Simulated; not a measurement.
All-electron atom: Md in [Rn] 5f13.5 7s1.5 (fractional occupations, a model configuration). Calculated with a radial shooting solver on a logarithmic mesh with Libxc functionals: scalar-relativistic Kohn-Sham, LDA (Slater exchange, Perdew-Wang correlation), spin-polarised, spherical densities, point nucleus; open shells are filled with parallel spins first (spin-orbit coupling, left out, can overturn this in heavy ions).

Normalised radial functions P(r) = r R(r), r in bohr:

r         6s down    7s up  7s down
0.002498   0.1397   0.0368   0.0365
0.004037   0.1510   0.0397   0.0395
0.006577   0.1293   0.0340   0.0338
0.01071    0.0475   0.0125   0.0124
0.01731   -0.0954  -0.0251  -0.0250
0.02821   -0.2168  -0.0571  -0.0567
0.04558   -0.1125  -0.0295  -0.0293
0.07426    0.2341   0.0617   0.0613
0.12       0.1812   0.0472   0.0469
0.1955    -0.3964  -0.1044  -0.1037
0.3185     0.0921   0.0276   0.0274
0.5147     0.5276   0.1302   0.1293
0.8384    -0.7431  -0.2054  -0.2041
1.355     -0.9646  -0.0898  -0.0892
2.207     -0.2735   0.4102   0.4070
3.567     -0.0203   0.5551   0.5503
5.811     -0.0002   0.2954   0.3009
9.467     0.0000   0.0557   0.0611

6s down: eigenvalue -59.792 eV, 5 radial nodes at r = 0.0128, 0.0541, 0.140, 0.305, 0.648 bohr, <r> = 1.23 bohr, 90 % of the charge inside 1.76 bohr. 7s up: eigenvalue -3.895 eV, 6 radial nodes at r = 0.0128, 0.0541, 0.140, 0.303, 0.633, 1.48 bohr, <r> = 3.89 bohr, 90 % of the charge inside 5.82 bohr. 7s down: eigenvalue -3.609 eV, 6 radial nodes at r = 0.0128, 0.0541, 0.140, 0.303, 0.633, 1.48 bohr, <r> = 3.94 bohr, 90 % of the charge inside 5.92 bohr.

The run behind this took 0.47 s on one thread (processor not recorded).
